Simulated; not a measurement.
Species: No3+. Configuration: [Rn] 5f13 (the NIST ground configuration).

Calculated with a radial shooting solver on a logarithmic mesh with Libxc functionals: Dirac Kohn-Sham, PBE, spin-unpolarised, spherical densities, finite nucleus; open shells are shared between the two j in proportion to 2j + 1; Fermi nuclear charge, rms radius 5.9 fm (estimated from 0.836 A^(1/3) + 0.57 fm).

Energy parts (hartree):
part                       energy
total                 -36757.9458
kinetic                48008.7314
electron-nucleus      -97584.9927
Hartree                13400.6132
exchange-correlation    -582.2977

Orbitals (lengths in bohr, moments of r in powers of bohr; <r^-3> diverges for s and p1/2; r(max) is where P^2 peaks):
orbital,occ.,eigenvalue (hartree),<r^4>,<r>,<r^-3>,r(max),small-component weight
1s1/2,2,-5493.989,1.109e-07,0.01162,-,0.006636,1.63e-01
2s1/2,2,-1069.661,0.00001418,0.04784,-,0.04114,3.92e-02
2p1/2,2,-1037.101,7.781e-06,0.03804,-,0.02831,3.96e-02
2p3/2,4,-798.7456,0.00001798,0.04974,51760,0.03864,3.18e-02
3s1/2,2,-279.2996,0.0005041,0.1253,-,0.1170,1.37e-02
3p1/2,2,-263.9572,0.0004171,0.1169,-,0.1074,1.37e-02
3p3/2,4,-207.5761,0.0007648,0.1377,13450,0.1276,1.14e-02
3d3/2,4,-183.4660,0.0004708,0.1180,2419,0.09730,1.13e-02
3d5/2,6,-172.8075,0.0005551,0.1240,1739,0.1025,1.07e-02
4s1/2,2,-75.96127,0.009740,0.2700,-,0.2592,5.16e-03
4p1/2,2,-68.73679,0.009625,0.2666,-,0.2540,5.07e-03
4p3/2,4,-53.29573,0.01640,0.3060,3757,0.2920,4.18e-03
4d3/2,4,-41.91956,0.01622,0.2991,648.4,0.2784,3.96e-03
4d5/2,6,-39.21115,0.01863,0.3103,451.6,0.2888,3.76e-03
4f5/2,6,-24.22080,0.01689,0.2921,118.3,0.2400,3.42e-03
4f7/2,8,-23.45951,0.01803,0.2974,109.0,0.2445,3.34e-03
5s1/2,2,-18.41288,0.1556,0.5463,-,0.5250,1.82e-03
5p1/2,2,-15.38131,0.1776,0.5611,-,0.5343,1.72e-03
5p3/2,4,-11.31370,0.3074,0.6434,982.4,0.6093,1.37e-03
5d3/2,4,-6.88016,0.4631,0.6997,146.5,0.6420,1.15e-03
5d5/2,6,-6.28201,0.5429,0.7274,99.86,0.6651,1.07e-03
6s1/2,2,-3.43456,3.671,1.196,-,1.095,4.46e-04
6p1/2,2,-2.50996,5.682,1.320,-,1.180,3.63e-04
6p3/2,4,-1.86077,11.68,1.579,145.3,1.394,2.50e-04
5f5/2,5.57143,-1.38605,2.864,0.9934,14.83,0.7737,6.10e-04
5f7/2,7.42857,-1.29544,3.328,1.025,13.21,0.7902,5.78e-04

The highest occupied level is 5f7/2 at -35.251 eV. The electron density at the nucleus is 1.449e+07 e/bohr^3.

The calculation behind this took 0.16 s on one thread (processor not recorded).
